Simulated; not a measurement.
The numbers below are computed, except where a source is named.
Species: Pu III. Configuration: [Rn] 5f6. Code: a radial shooting solver on a logarithmic mesh with Libxc functionals. Model: scalar-relativistic Kohn-Sham, PBE, spin-polarised, spherical densities, point nucleus; open shells are filled with parallel spins first (spin-orbit coupling, left out, can overturn this in heavy ions).

Normalised radial functions P(r) = r R(r), r in bohr:

| r | 5d down | 6s down | 6p down |
|---|---|---|---|
| 0.003034 | 0.0006 | 0.1225 | 0.0130 |
| 0.004145 | 0.0012 | 0.1316 | 0.0209 |
| 0.005709 | 0.0029 | 0.1308 | 0.0335 |
| 0.007799 | 0.0064 | 0.1134 | 0.0519 |
| 0.01074 | 0.0144 | 0.0710 | 0.0782 |
| 0.01467 | 0.0308 | 0.0016 | 0.1103 |
| 0.02004 | 0.0635 | -0.0883 | 0.1427 |
| 0.0276 | 0.1258 | -0.1728 | 0.1606 |
| 0.03771 | 0.2256 | -0.1946 | 0.1372 |
| 0.05193 | 0.3636 | -0.0974 | 0.0459 |
| 0.07095 | 0.4839 | 0.1051 | -0.0986 |
| 0.09771 | 0.4718 | 0.2720 | -0.2146 |
| 0.1335 | 0.1930 | 0.1730 | -0.1568 |
| 0.1824 | -0.3189 | -0.1861 | 0.0987 |
| 0.2511 | -0.7056 | -0.3819 | 0.3076 |
| 0.3431 | -0.4591 | -0.0113 | 0.1277 |
| 0.4725 | 0.4137 | 0.5177 | -0.3222 |
| 0.6455 | 1.1627 | 0.3449 | -0.4226 |
| 0.8889 | 1.1882 | -0.4812 | 0.0931 |
| 1.214 | 0.6944 | -0.9979 | 0.7018 |
| 1.659 | 0.2475 | -0.8325 | 0.8764 |
| 2.285 | 0.0485 | -0.3798 | 0.6094 |
| 3.121 | 0.0050 | -0.0986 | 0.2645 |
| 4.298 | 0.0002 | -0.0120 | 0.0644 |
| 5.872 | 0.0000 | -0.0006 | 0.0079 |
| 8.087 | 0.0000 | 0.0000 | 0.0004 |
| 11.05 | 0.0000 | 0.0000 | 0.0000 |

5d down: eigenvalue -117.03 eV, 2 radial nodes at r = 0.152, 0.412 bohr, <r> = 0.842 bohr, 90 % of the charge inside 1.23 bohr. 6s down: eigenvalue -60.284 eV, 5 radial nodes at r = 0.0148, 0.0611, 0.157, 0.345, 0.746 bohr, <r> = 1.42 bohr, 90 % of the charge inside 2.03 bohr. 6p down: eigenvalue -34.103 eV, 4 radial nodes at r = 0.0578, 0.164, 0.377, 0.851 bohr, <r> = 1.78 bohr, 90 % of the charge inside 2.58 bohr.

The calculation behind this needed 0.4 s of wall time on one thread (processor not recorded).
